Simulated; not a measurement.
Task: Fl, configuration [Rn] 5f14 6d10 7s2 7p2 (a chosen configuration; the ground configuration is not known). Calculated with a radial shooting solver on a logarithmic mesh with Libxc functionals: Dirac Kohn-Sham, LDA (Slater exchange, Perdew-Wang correlation), spin-unpolarised, spherical densities, point nucleus; open shells fill j = l - 1/2 first. Some entries of the table are withheld. Estimate them.

| orbital | occ. | eigenvalue (eV) | <r^2> (bohr^2) |
|---|---|---|---|
| 1s1/2 | 2 | -202820.9 | 0.0001295 |
| 2s1/2 | 2 | -41606.41 | 0.001837 |
| 2p1/2 | 2 | -40294.37 | 0.001182 |
| 2p3/2 | 4 | -28200.88 | 0.002336 |
| 3s1/2 | 2 | -11181.62 | 0.01227 |
| 3p1/2 | 2 | -10607.93 | 0.01074 |
| 3p3/2 | 4 | -7671.624 | 0.01676 |
| 3d3/2 | 4 | -6886.133 | 0.01223 |
| 3d5/2 | 6 | -6400.839 | 0.01374 |
| 4s1/2 | 2 | -3219.940 | 0.05528 |
| 4p1/2 | 2 | (1) | 0.05379 |
| 4p3/2 | 4 | (2) | 0.07794 |
| 4d3/2 | 4 | -1726.157 | 0.07369 |
| 4d5/2 | 6 | -1594.323 | 0.08042 |
| 4f5/2 | 6 | -1091.619 | 0.06839 |
| 4f7/2 | 8 | -1052.594 | 0.07132 |
| 5s1/2 | 2 | -850.4620 | 0.2123 |
| 5p1/2 | 2 | -731.9802 | 0.2207 |
| 5p3/2 | 4 | -486.7724 | 0.3160 |
| 5d3/2 | 4 | -324.5315 | (3) |
| 5d5/2 | 6 | -290.6548 | (4) |
| 6s1/2 | 2 | -160.7838 | 0.8635 |
| 6p1/2 | 2 | -117.6888 | 0.9836 |
| 5f5/2 | 6 | -98.1829 | 0.5161 |
| 5f7/2 | 8 | -90.8081 | 0.5410 |
| 6p3/2 | 4 | -64.3597 | 1.526 |
| 6d3/2 | 4 | -17.1509 | 2.583 |
| 7s1/2 | 2 | -13.6957 | 5.456 |
| 6d5/2 | 6 | -12.8649 | 3.044 |
| 7p1/2 | 2 | -5.1712 | 9.102 |
| 7p3/2 | 0 | -1.5446 | 21.46 |

Result: 
(1) 4p1/2 eigenvalue (eV): -2951.244
(2) 4p3/2 eigenvalue (eV): -2109.426
(3) 5d3/2 <r^2> (bohr^2): 0.3536
(4) 5d5/2 <r^2> (bohr^2): 0.3863

Timing: the run behind this took 0.32 s (wall time) on one thread of Arm Neoverse N1. The host was shared with other jobs, which can slow a run.
